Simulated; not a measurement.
A set of 12 reactions (substitution), with CCSD(T)/CBS values in kJ/mol:

```
                                                                                     reaction     ΔE
                                                           `CCC(C)F` + HBr → `CC(F)Br` + `CC`   24.5
`CC[Se][Hf]([Cl])([Cl])[Cl]` + `N=C1O[SiH]1O` → `CO[SiH]1OC1=N` + `C[Se][Hf]([Cl])([Cl])[Cl]`   61.2
                   `FC(F)(F)COBCl` + `[OH][Al]([F])[F]` → `[F][Al]([F])[O]CC(F)(F)F` + `OBCl`  -20.0
                                      `O[SiH2]/C=C/[SiH3]` + NH₃ → `N/C=C/[SiH3]` + `O[SiH3]`   40.2
                 `FC(F)(F)COBCl` + `[OH][SnH]([F])[F]` → `[F][SnH]([F])[O]C(F)(F)F` + `COBCl`    6.7
                                     `CC[Si]SC` + `[SH][Mg][SH]` → `C[S][Mg][SH]` + `CC[Si]S`   18.8
                           `[CH3][SnH]([OH])[OH]` + `C=C(N)I` → `C=C(I)NC` + `[OH][SnH2][OH]`   62.2
                                          `C=C([SiH3])[SiH2]O` + H–F → `C=C(F)[SiH2]O` + SiH₄   86.5
     `COC(=S)[TeH]` + `[OH][Sn]([OH])([Cl])[Cl]` → `C[O][Sn]([OH])([Cl])[Cl]` + `OC(=S)[TeH]`   18.7
                              `C[NH][AlH2]` + `C[S][Zn][SH]` → `C[S][Zn][S]C` + `[NH2][AlH2]`  -17.7
                                                     `FCO[SiH3]` + CH₃SH → `CSCF` + `O[SiH3]`  -19.5
                                     `[OH][AlH][CH2]F` + `CB(O)O` → `CB(O)OCF` + `[OH][AlH2]`   19.2
```

Gas-phase electronic energies from the program, PBE0-D4/def2-TZVP geometries. CCSD(T)/CBS is the MP2 limit (def2-TZVPP, def2-QZVPP) plus CCSD(T) − MP2 in def2-TZVPP, frozen cores. This one scheme is used for every species. Double bonds are as drawn, so ΔE can hold a change between cis and trans. DFT in def2-TZVPP. B3LYP here is the variant with VWN-RPA as its local correlation; programs differ in this. Elements past krypton have def2 core potentials. For Br, Hf, I, Mg, Se, Sn, Te outer-core shells are correlated without core-valence functions, which leaves a few kJ/mol of doubt a bond. Scalar relativity is left out up to krypton. Each species was taken in one conformer, which may not be the lowest. Close contacts that the SMILES don't draw, and that count in the energies: H···Hf 2.67 Å in `CC[Se][Hf]([Cl])([Cl])[Cl]`; F···Al 2.03 Å in `[F][Al]([F])[O]CC(F)(F)F`.

Question: Give the mean, mean absolute and largest difference (level minus CCSD(T)/CBS, kJ/mol) for: PBE-D4, B3LYP-D4, ωB97X-V, B2PLYP, r2SCAN, HF/def2-TZVPP, MP2/def2-TZVPP, CCSD/def2-TZVPP, HF/def2-QZVPP, MP2/def2-QZVPP, SCS-MP2/def2-QZVPP, HF/CBS(def2), MP2/CBS(def2), CCSD/CBS(def2). (An estimate is asked.)

Answer: The calculation gave: 
```json
{"level": "PBE-D4", "mean": "-4.8", "mean absolute": "5.6", "largest": "-18.3"}
{"level": "B3LYP-D4", "mean": "-4.5", "mean absolute": "6.1", "largest": "-18.9"}
{"level": "ωB97X-V", "mean": "-5.2", "mean absolute": "6.7", "largest": "-21.4"}
{"level": "B2PLYP", "mean": "-3.8", "mean absolute": "5.6", "largest": "-18.0"}
{"level": "r2SCAN", "mean": "-5.8", "mean absolute": "6.3", "largest": "-22.2"}
{"level": "HF/def2-TZVPP", "mean": "-7.3", "mean absolute": "13.1", "largest": "-29.4"}
{"level": "MP2/def2-TZVPP", "mean": "0.9", "mean absolute": "2.7", "largest": "7.8"}
{"level": "CCSD/def2-TZVPP", "mean": "-1.2", "mean absolute": "4.4", "largest": "8.4"}
{"level": "HF/def2-QZVPP", "mean": "-7.5", "mean absolute": "13.1", "largest": "-29.0"}
{"level": "MP2/def2-QZVPP", "mean": "1.4", "mean absolute": "3.4", "largest": "11.3"}
{"level": "SCS-MP2/def2-QZVPP", "mean": "-0.7", "mean absolute": "1.6", "largest": "4.1"}
{"level": "HF/CBS(def2)", "mean": "-7.5", "mean absolute": "13.2", "largest": "-28.9"}
{"level": "MP2/CBS(def2)", "mean": "1.9", "mean absolute": "4.5", "largest": "13.6"}
{"level": "CCSD/CBS(def2)", "mean": "-0.2", "mean absolute": "1.5", "largest": "-2.5"}
```

The largest T1 diagnostic in the set is 0.016, for `OC(=S)[TeH]` (customary mark 0.02).

CCSD(T)/CBS is a level of theory with its own doubt, and the functionals carry their triple-zeta basis error, so these figures describe this set and don't rank the functionals.

Wall-clock times of runs on species here (2 to 14 atoms): PBE-D4/def2-TZVPP single point (46 runs), 0.2 to 33 s each on 2 to 4 threads, plus one NVIDIA H100 GPU for 6 of the runs; B3LYP-D4/def2-TZVPP single point (46 runs), 0.25 s to 2.8 min each on 2 to 4 threads, plus one NVIDIA H100 GPU for 6 of the runs; wB97X-V/def2-TZVPP single point (46 runs), 0.4 s to 2.6 min each on 2 to 4 threads, plus one NVIDIA H100 GPU for 6 of the runs; MP2/def2-QZVPP single point (31 runs), 4 to 92 s each on 2 to 4 threads, plus one NVIDIA H100 GPU for 6 of the runs; PBE0-D4/def2-TZVP relaxation (46 runs), 0.76 s to 4.8 min each on 2 to 4 threads, plus one NVIDIA H100 GPU for 7 of the runs; PBE0-D4/def2-TZVP vibrational analysis (35 runs), 1.2 s to 6.8 min each on 2 to 4 threads, plus one NVIDIA H100 GPU for 2 of the runs. They ran on various AMD EPYC, Arm Neoverse and Intel Xeon processors (where recorded). Some hosts and some GPUs were shared, so the times are rough. The program was a development build.
